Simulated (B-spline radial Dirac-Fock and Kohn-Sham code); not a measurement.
X-ray scattering factor of Sn²⁺

System: tin as Sn²⁺ in the configuration 1s2 2s2 2p6 3s2 3p6 3d10 4s2 4p6 4d9 5s2 5p1 (not the ground configuration).

These are calculated numbers from an atomic code on a B-spline grid; the model is configuration-average Dirac-Fock orbitals. f₀ is the Fourier transform of the spherical electron density, S the Waller-Hartree incoherent function, and s = sin θ/λ.

| s (Å⁻¹) | f₀ | S |
| --- | --- | --- |
| 0 | 48.000 | 0.000 |
| 0.05 | 47.299 | 0.847 |
| 0.1 | 45.413 | 2.863 |
| 0.15 | 42.832 | 5.134 |
| 0.2 | 40.018 | 7.212 |
| 0.25 | 37.247 | 9.085 |
| 0.3 | 34.630 | 10.835 |
| 0.35 | 32.201 | 12.495 |
| 0.4 | 29.972 | 14.066 |
| 0.45 | 27.951 | 15.551 |
| 0.5 | 26.141 | 16.963 |
| 0.6 | 23.142 | 19.614 |
| 0.7 | 20.857 | 22.039 |
| 0.8 | 19.089 | 24.180 |
| 0.9 | 17.643 | 26.011 |
| 1 | 16.371 | 27.563 |
| 1.1 | 15.186 | 28.896 |
| 1.2 | 14.048 | 30.072 |
| 1.4 | 11.905 | 32.109 |
| 1.6 | 10.030 | 33.856 |
| 1.8 | 8.513 | 35.375 |
| 2 | 7.366 | 36.696 |
| 2.5 | 5.702 | 39.302 |
| 3 | 4.855 | 41.183 |
| 3.5 | 4.194 | 42.588 |
| 4 | 3.567 | 43.654 |
| 5 | 2.510 | 45.068 |
| 6 | 1.835 | 45.878 |

f₀ starts at the number of electrons, 48, and has fallen to half at s ≈ 0.57 Å⁻¹. The sum of ⟨r²⟩ over the electrons is 39.17 bohr².
